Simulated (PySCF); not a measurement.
# Shifts of the heteroatoms

Numbering as in the mapped SMILES `[CH3:1][C:2]([CH3:3])([CH3:4])[CH2:5][SiH2:6][PH2:7]`. Hydrogens are named by the atom that carries them.

Method: σ from GIAO-PBE0/pcSseg-1, geometry from GFN2-xTB, in PySCF 2.14 (single conformer, relativity neglected, in vacuum, averaged over atoms made equivalent by symmetry, fast rotation or ring inversion).

Question: Where does $^{31}$P resonate?

Answer: 
```csv
atoms,environment,σ (ppm),δ (ppm)
P7,"phosphorus bonded to Si, 2 H",626.2,-248.6
```

Shieldings were converted by a linear fit to measured shifts: $^{31}$P (scatter 18.1 ppm rms vs H3PO4, solution or neat liquid). A few per cent of atoms miss by over 2 rms, more outside the fitted compound classes.

On a 300 MHz spectrometer $^{31}$P resonates near 121.4 MHz, so 1 ppm is 121.4 Hz.

Question: What are the $^{29}$Si shifts?

Answer: 
```tsv
atoms	environment	σ (ppm)	δ (ppm)
Si6	silicon bonded to C, P, 2 H	406.4	-54.0
```

Shieldings were converted by a linear fit to measured shifts: $^{29}$Si: δ = 279.94 − 0.822σ (rms 8.9 ppm, 72 shifts, 25.8 ppm with the 6 outliers that the fit left out vs TMS, solution or neat liquid). A few per cent of atoms miss by over 2 rms, more outside the fitted compound classes.

On a 500 MHz spectrometer $^{29}$Si resonates near 99.3 MHz, so 1 ppm is 99.3 Hz.

Timing: the PBE0/pcSseg-1 NMR shielding run behind this (22 atoms in its input) took 43 s on one thread of Arm Neoverse V1, with a peak memory of 0.95 GiB. The host was shared with other jobs.
